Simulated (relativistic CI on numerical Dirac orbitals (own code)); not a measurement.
**Level scheme of Sg56+**

Method of calculation: Dirac-Coulomb-Breit CI, orbitals from a KLI potential per configuration, QED by a radiative potential, unscaled Slater integrals (own radial code, finite nucleus).

Configurations in the expansion (outside the closed core [Ar] 3d10): 4s2 4p6 4d10 4f4, 4s2 4p6 4d9 4f5, 4s2 4p6 4d10 4f3 5s, 4s2 4p5 4d10 4f5, 4s2 4p6 4d10 4f3 5p, 4s2 4p6 4d10 4f2 5s2, 4s 4p6 4d10 4f5, 4s2 4p6 4d9 4f4 5s, 4s2 4p6 4d10 4f2 5s 5p, 4s2 4p6 4d10 4f3 5d, 4s2 4p6 4d9 4f3 5s2, 4s2 4p6 4d10 4f2 5s 5d, 4s2 4p6 4d10 4f2 5p2, 4s2 4p6 4d10 4f3 5f, 4p6 4d10 4f6, 4s2 4p6 4d10 4f2 5p 5d, 4s2 4p6 4d10 4f3 5g, 4s2 4p6 4d10 4f3 6s, 4s2 4p5 4d10 4f3 5s2, 4s2 4p6 4d10 4f3 6d. Levels of other configurations are missing.

The lowest level is 4s2 4p6 4d10 4f4 3H_4, with 40 % of that term; Hund's rules for 4s2 4p6 4d10 4f4 give 5I with J = 4, of which the calculation keeps J, while another term leads.

```
No.     Configuration  Term   J   E (eV)   %  Landé g
  1  4s2 4p6 4d10 4f4    3H   4    0.000  40    0.784
  2  4s2 4p6 4d10 4f4    3F   2    7.197  39    0.852
  3  4s2 4p6 4d10 4f4    3P   0   22.884  60         
  4  4s2 4p6 4d10 4f4    5I   5   27.520  66    0.944
  5  4s2 4p6 4d10 4f4    5I   4   31.591  36    0.943
  6  4s2 4p6 4d10 4f4    5F   1   33.418  58    0.270
  7  4s2 4p6 4d10 4f4    3K   6   33.873  43    0.961
  8  4s2 4p6 4d10 4f4    3L   7   34.794  38    0.976
  9  4s2 4p6 4d10 4f4    3G   3   35.340  46    0.940
 10  4s2 4p6 4d10 4f4    3M   8   35.415  34    0.989
 11  4s2 4p6 4d10 4f4    5G   2   35.885  39    0.778
 12  4s2 4p6 4d10 4f4    5G   3   36.901  36    1.068
 13  4s2 4p6 4d10 4f4    3P   2   38.539  30    1.284
 14  4s2 4p6 4d10 4f4    3I   5   41.205  24    1.040
 15  4s2 4p6 4d10 4f4    3F   4   45.614  29    1.102
 16  4s2 4p6 4d10 4f4    5D   1   49.053  58    1.491
 17  4s2 4p6 4d10 4f4    3G   4   52.177  21    1.071
 18  4s2 4p6 4d10 4f4    3H   6   52.478  30    1.039
 19  4s2 4p6 4d10 4f4    3G   5   56.126  26    1.093
 20  4s2 4p6 4d10 4f4    3F   3   56.438  27    1.128
 21  4s2 4p6 4d10 4f4    5D   2   56.553  33    1.235
 22  4s2 4p6 4d10 4f4    5I   6   58.928  61    1.014
 23  4s2 4p6 4d10 4f4    5I   7   62.469  47    1.043
 24  4s2 4p6 4d10 4f4    3M   8   63.997  39    1.054
 25  4s2 4p6 4d10 4f4    3H   4   65.110  26    0.994
 26  4s2 4p6 4d10 4f4    5I   5   65.403  20    1.073
 27  4s2 4p6 4d10 4f4    5F   2   66.278  59    0.977
 28  4s2 4p6 4d10 4f4    3G   3   66.779  43    0.958
 29  4s2 4p6 4d10 4f4    3P   1   68.122  62    1.004
 30  4s2 4p6 4d10 4f4    3M   9   68.486  73    1.029
 31  4s2 4p6 4d10 4f4    5S   2   68.539  42    1.318
 32  4s2 4p6 4d10 4f4    3L   8   69.150  59    1.007
 33  4s2 4p6 4d10 4f4    3F   4   69.939  43    1.197
 34  4s2 4p6 4d10 4f4    3P   0   70.884  90         
 35  4s2 4p6 4d10 4f4    3H   5   71.116  37    1.031
 36  4s2 4p6 4d10 4f4    3I   6   71.146  46    1.026
 37  4s2 4p6 4d10 4f4    3F   2   71.525  38    0.718
 38  4s2 4p6 4d10 4f4    5G   4   72.308  34    1.072
 39  4s2 4p6 4d10 4f4    3I   7   72.575  37    1.033
 40  4s2 4p6 4d10 4f4    3D   3   72.698  37    1.142
 41  4s2 4p6 4d10 4f4    1I   6   73.660  34    1.057
 42  4s2 4p6 4d10 4f4    1N  10   75.010  57    1.034
 43  4s2 4p6 4d10 4f4    3H   4   76.875  40    1.092
 44  4s2 4p6 4d10 4f4    3H   5   77.683  28    1.044
 45  4s2 4p6 4d10 4f4    3K   6   77.902  40    1.068
 46  4s2 4p6 4d10 4f4    3H   5   79.621  33    1.102
 47  4s2 4p6 4d10 4f4    5D   2   79.776  50    1.236
 48  4s2 4p6 4d10 4f4    3G   4   80.149  52    0.992
 49  4s2 4p6 4d10 4f4    3G   3   80.516  42    0.973
 50  4s2 4p6 4d10 4f4    5D   3   80.778  35    1.158
 51  4s2 4p6 4d10 4f4    1L   8   81.222  53    1.043
 52  4s2 4p6 4d10 4f4    5D   0   82.757  57         
 53  4s2 4p6 4d10 4f4    3K   7   82.921  56    1.060
 54  4s2 4p6 4d10 4f4    3H   5   86.315  43    1.014
 55  4s2 4p6 4d10 4f4    1I   6   86.846  47    1.027
 56  4s2 4p6 4d10 4f4    3G   3   86.924  35    1.022
 57  4s2 4p6 4d10 4f4    3G   4   88.024  32    1.037
 58  4s2 4p6 4d10 4f4    3P   2   88.720  35    1.116
 59  4s2 4p6 4d10 4f4    3P   1   90.465  47    1.105
 60  4s2 4p6 4d10 4f4    3K   7   92.508  46    1.063
 61  4s2 4p6 4d10 4f4    3H   4   94.393  36    0.988
 62  4s2 4p6 4d10 4f4    5I   8   94.717  47    1.089
 63  4s2 4p6 4d10 4f4    3F   2   96.329  49    1.030
 64  4s2 4p6 4d10 4f4    3H   6   97.739  60    1.142
 65  4s2 4p6 4d10 4f4    3L   9  100.086  73    1.075
 66  4s2 4p6 4d10 4f4    3G   4  100.359  35    1.061
 67  4s2 4p6 4d10 4f4    5F   5  100.796  24    1.101
 68  4s2 4p6 4d10 4f4    3D   1  101.127  56    0.702
 69  4s2 4p6 4d10 4f4    3F   3  101.467  40    1.187
 70  4s2 4p6 4d10 4f4    3F   2  102.281  37    1.227
```

Energies count from the lowest computed level.

The mean weight of the leading LS term, summed over parents, in these 70 levels is 43 %, and that of the leading jj configuration (from the same eigenvectors) 94 %, so jj coupling describes them better and the LS labels are nominal.

At this charge energies of transitions that change n are usually good to better than 1 %, and those within a shell (Δn = 0) to a few per cent.

LS names give the leading component of a level, which can be under half, so a name can repeat, a term be missing and a line seem to break the LS rules.

Run time: the calculation behind this took 12 s (wall time) on one thread (processor not recorded).
